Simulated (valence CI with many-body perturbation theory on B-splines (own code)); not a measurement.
Sg XXXV: calculated level list

Level of theory: valence CI with perturbative core correlation (CI+MBPT): four valence electrons over a frozen Dirac-Fock core [Xe] 4f14, a basis of 7 s, 7 p, 8 d, 6 f, 4 g, 1 h functions for each j, with the one-electron correlation potential Σ1, the two-electron term Σ2, the three-electron term Σ3, Breit, model QED; selected CI, second order for the rest, scaled by the run's own slope (own B-spline code, finite nucleus).

No measured spectrum was set against this ion. As an estimate, large intervals hold to a few tenths of a per cent, small ones and those within an open d or f shell to about a per cent. Excitations out of the core, of the other parity, are not computed and may begin above about 115 eV (a cautious bound); beyond it only levels of the ground parity were kept, without lifetimes.

Levels 1 to 34 of 34, with energies above the lowest level, (5d3/2^4) J=0. "Leading %" is the weight of the configuration and term that name the level; weights of strongly mixed levels are sums over their largest components and can fall short. In the jj column 3d3/2^4 stands for four electrons in 3d with j = 3/2. Lifetimes count E1, E2, E3, M1 and M2 decay at the calculated energies, and are blank where another channel may lead or the interval is too uncertain; long ones can be off by a factor of two.

```tsv
No.	Configuration	Term	J	E (cm⁻¹)	Leading %	g	Lifetime	Leading jj
1	5d⁴	³P	0	0	61			5d3/2^4 (99 %)
2	5d⁴	⁵D	1	204230	55	1.498	4.92 μs	5d3/2^3 5d5/2 (99 %)
3	5d⁴	³F	4	235270	27	1.060		5d3/2^3 5d5/2 (99 %)
4	5d⁴	⁵D	2	241060	28	1.188	767 μs	5d3/2^3 5d5/2 (97 %)
5	5d⁴	³F	3	248250	31	1.105	51.1 ms	5d3/2^3 5d5/2 (98 %)
6	5d⁴	⁵D	2	429410	58	1.327	2.91 μs	5d3/2^2 5d5/2^2 (98 %)
7	5d⁴	⁵D	0	430050	67		2.15 μs	5d3/2^2 5d5/2^2 (99 %)
8	5d⁴	³H	4	439050	40	1.142	4.87 μs	5d3/2^2 5d5/2^2 (99 %)
9	5d⁴	⁵D	3	441350	48	1.195	4.90 μs	5d3/2^2 5d5/2^2 (97 %)
10	5d⁴	³H	5	452740	66	1.087	9.90 μs	5d3/2^2 5d5/2^2 (100 %)
11	5d⁴	¹I	6	462080	55	1.071	6.58 ms	5d3/2^2 5d5/2^2 (100 %)
12	5d⁴	³D	1	462170	45	1.048	5.26 μs	5d3/2^2 5d5/2^2 (98 %)
13	5d⁴	³F	3	469310	45	1.055	7.62 μs	5d3/2^2 5d5/2^2 (99 %)
14	5d⁴	³G	4	473430	52	1.036	23.6 μs	5d3/2^2 5d5/2^2 (99 %)
15	5d⁴	³F	2	475550	34	1.072	15.7 μs	5d3/2^2 5d5/2^2 (99 %)
16	5d⁴	³F	2	504860	53	0.971	4.39 μs	5d3/2^2 5d5/2^2 (98 %)
17	5d⁴	³F	4	515870	64	1.178	16.0 μs	5d3/2^2 5d5/2^2 (99 %)
18	5d⁴	¹D	2	544930	49	1.094	67.9 μs	5d3/2^2 5d5/2^2 (97 %)
19	5d⁴	¹S	0	583930	53		15.0 μs	5d3/2^2 5d5/2^2 (94 %)
20	5d⁴	⁵D	4	665230	42	1.182	2.39 μs	5d3/2 5d5/2^3 (98 %)
21	5d⁴	³F	3	667060	40	1.227	2.14 μs	5d3/2 5d5/2^3 (98 %)
22	5d⁴	³D	1	678590	45	1.048	1.76 μs	5d3/2 5d5/2^3 (99 %)
23	5d⁴	³G	5	684520	66	1.140	4.27 μs	5d3/2 5d5/2^3 (100 %)
24	5d⁴	³H	6	687450	55	1.089	5.14 μs	5d3/2 5d5/2^3 (100 %)
25	5d⁴	³F	2	700950	45	1.060	2.77 μs	5d3/2 5d5/2^3 (98 %)
26	5d⁴	³D	3	706230	36	1.089	3.65 μs	5d3/2 5d5/2^3 (99 %)
27	5d⁴	¹S	0	722050	68		4.65 μs	5d3/2 5d5/2^3 (93 %)
28	5d⁴	³P	1	737430	87	1.395	3.08 μs	5d3/2 5d5/2^3 (99 %)
29	5d⁴	³F	3	739220	62	1.060	4.26 μs	5d3/2 5d5/2^3 (100 %)
30	5d⁴	¹G	4	742180	62	1.055	4.00 μs	5d3/2 5d5/2^3 (99 %)
31	5d⁴	¹D	2	748130	54	1.122	4.28 μs	5d3/2 5d5/2^3 (96 %)
32	5d⁴	³F	4	915900	45	1.174	1.73 μs	5d5/2^4 (99 %)
33	5d⁴	¹D	2	936140	30	1.140		5d5/2^4 (98 %)
34	5d⁴	³P	0	991680	57			5d5/2^4 (96 %)
```

The ionisation energy to 5d³ ⁴F3/2 of the next ion comes out as 1143.8 eV (NIST: 1143 ± 5 eV (theoretical)). All 34 levels together are meant to be complete up to 927310 cm⁻¹.

Timing: the run behind this took 1.7 min of wall time on one thread of Intel Xeon at 2.3 GHz. The host was shared, so the time is rough.
